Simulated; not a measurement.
Reactions of CH4ClFOSi, SMILES `C[Si](O)(F)Cl`.

Isolated molecules relaxed with PBE0-D4/def2-TZVP; ΔE leaves out vibrations. CCSD(T)/CBS is the MP2 limit (def2-TZVPP, def2-QZVPP) plus CCSD(T) − MP2 in def2-TZVPP, frozen cores. This one scheme is used for every species. Functionals use def2-TZVPP. Elements past krypton have def2 core potentials. For Cd, Ge, Sc outer-core shells are correlated without core-valence functions, which leaves a few kJ/mol of doubt a bond. Scalar relativity is left out up to krypton. One conformer a species, not always the lowest.

```tsv
reaction	PBE0-D4 (kJ/mol)	PBE-D4 (kJ/mol)
`C[Si](O)(F)Cl` + `N#CC(F)(F)F` → `C[Si](O)(Cl)C#N` + `FC(F)(F)F`	72	77
`C[Si](O)(F)Cl` + `CCO` → `CCO[Si](C)(F)Cl` + H₂O	-3	-3
`C[Si](O)(F)Cl` + `SC1C=N1` → `C[Si](O)(S)Cl` + `FC1C=N1`	92	89
`C[Si](O)(F)Cl` + `[F][Sc]([F])[Cl]` → `C[Si](F)(F)Cl` + `[OH][Sc]([F])[Cl]`	16	18
`C[Si](O)(F)Cl` + `C[S][Cd][NH2]` → `C[Si](N)(O)Cl` + `C[S][Cd][F]`	33	32
`C[Si](O)(F)Cl` + `C[N](C)[GeH]` → `C[SiH](O)F` + `C[N](C)[Ge][Cl]`	-20	-23
`C[Si](O)(F)Cl` + `Cl[C]1=[CH][GeH2]1` → `O[Si](F)(Cl)Cl` + `C[C]1=[CH][GeH2]1`	-101	-93
```

Task: Give the CCSD(T)/CBS values in the same order. (Best estimate.)

Result: the program gave: 81, -8, 108, 6, 38, -19, -106 kJ/mol.

Largest T1 diagnostic: 0.016, for `[F][Sc]([F])[Cl]`.

Wall times of runs on species here (3 to 11 atoms): CCSD(T)/def2-QZVPP single point, 1.4 s on 2 threads; PBE0-D4/def2-TZVP vibrational analysis (18 runs), 0.8 s to 8.3 min each on 2 to 4 threads. They ran on various AMD EPYC, Arm Neoverse and Intel Xeon processors (where recorded). Some hosts were shared, so the times are rough. The program was a development build.
